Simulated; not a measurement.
All-electron atom: Am II in [Xe] 4f14 5d10 5f7 6s1.75 6p6 7s1 7p0.25 (fractional occupations, a model configuration). Calculated with a radial shooting solver on a logarithmic mesh with Libxc functionals: scalar-relativistic Kohn-Sham, exchange-only B88, spin-polarised, spherical densities, finite nucleus; open shells are filled with parallel spins first (spin-orbit coupling, left out, can overturn this in heavy ions); Fermi nuclear charge, rms radius 5.9048 fm.

Unscreened Slater integrals over Kohn-Sham orbitals (cm^-1). They are taken over the spin-up orbitals.

| integral | value |
|---|---|
| F0(7p,7p) | 40044 |
| F2(7p,7p) | 22075 |
| F0(7p,7s) | 45058 |
| G1(7p,7s) | 24991 |
| F0(7p,5f) | 51421 |
| F2(7p,5f) | 8623.9 |
| G2(7p,5f) | 2322.5 |
| G4(7p,5f) | 2054.8 |
| F0(7p,6p) | 50433 |
| F2(7p,6p) | 11405 |
| G0(7p,6p) | 1990.3 |
| G2(7p,6p) | 2727.4 |
| F0(7s,7s) | 54142 |
| F0(7s,5f) | 67957 |
| G3(7s,5f) | 4529.7 |
| F0(7s,6p) | 66154 |
| G1(7s,6p) | 6741.2 |
| F0(5f,5f) | 153550 |
| F2(5f,5f) | 74859 |
| F4(5f,5f) | 48376 |
| F6(5f,5f) | 35334 |
| F0(5f,6p) | 127080 |
| F2(5f,6p) | 57295 |
| G2(5f,6p) | 40025 |
| G4(5f,6p) | 29062 |
| F0(6p,6p) | 114690 |
| F2(6p,6p) | 62483 |

Derived for the open shells (J is the average intra-shell exchange parameter used in DFT+U). 5f: F4/F2 = 0.646, F6/F2 = 0.472, J = (286 F2 + 195 F4 + 250 F6)/6435 = 6166 cm^-1. 7p: J = F2/5 = 4415 cm^-1.

Time and hardware: the run behind this took 0.47 s (wall time) on one thread (processor not recorded).
